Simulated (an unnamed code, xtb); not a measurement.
One start relaxed at several levels (xtb for GFN2-xTB, else the unnamed code in def2-TZVPD; the unnamed code runs restricted): H3O2Si2 (charge -1), drawn as O[Si-]1O[SiH2]1.

```xyz
7

O     -0.2990     1.6276    -1.2548
O      0.2181     0.5883     1.2972
Si     0.0185    -0.9801     0.6196
Si     0.8782     0.8634    -0.2675
H     -0.3404     1.0680    -2.0706
H     -1.4106    -1.2452     0.3971
H      0.9352    -1.9219     1.2791
```
Charge -1, spin multiplicity 1.

Bonds are judged by distance (1.2 times the sum of covalent radii, 1.32 for bridging hydrogen, 1.5 where pieces are held stiffly; atoms across a flat four-ring of two O, N, S or halogen bridges, and doubly bridged s-block atoms, are not joined).

| level | first stationary point | lowering from it (kcal/mol) | final structure | point group | O–Si bonds (Å) | Si–Si bonds (Å) | O–H bonds (Å) | lowest mode (cm⁻¹) | rough cost (core-s, shared machine) |
|---|---|---|---|---|---|---|---|---|---|
| GFN2-xTB | minimum | 0.0 | same bonds | C1 | 1.688 to 1.766 | 2.238 | 0.957 | 146 | - |
| PBE0-D3(BJ) | minimum | 0.0 | same bonds | C1 | [?] | [?] | [?] | [?] | 400 |

Q: Estimate the withheld PBE0-D3(BJ) entries.

A: 
- PBE0-D3(BJ), O–Si bonds (Å): 1.706 to 1.722
- PBE0-D3(BJ), Si–Si bonds (Å): 2.397
- PBE0-D3(BJ), O–H bonds (Å): 0.963
- PBE0-D3(BJ), lowest mode (cm⁻¹): 147

GFN2-xTB: Another start of this set ends 49.9 kcal/mol lower at this level (O1[SiH-]O[SiH2]1; Cs).
PBE0-D3(BJ): Another start of this set ends 27.5 kcal/mol lower at this level (O1[SiH-]O[SiH2]1; Cs).
